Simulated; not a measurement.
Harmonic frequencies (cm⁻¹) at PBE0-D4/def2-TZVP from the program: 40, 90, 175, 236, 304, 349, 376, 475, 495, 540, 720, 735, 876, 909, 986, 1577, 1844, 2163, 2196, 3586, 3698.

Each molecule was computed in one conformer, which needn't be the lowest.

**Question.** Which molecule is it?
A. `[CH2]1O[CH2][GaH]1`
B. `C[S][AlH][OH]`
C. `C[C]1=[CH][AlH]1`
D. `N[SiH2][InH][F]`

**Answer.** D.

Wall-clock times of runs on species here: PBE0-D4/def2-TZVP vibrational analysis (4 runs), 95 s to 2.5 min each. They ran on 2 to 4 threads of various AMD EPYC, Arm Neoverse and Intel Xeon processors. Shared hosts; development build.
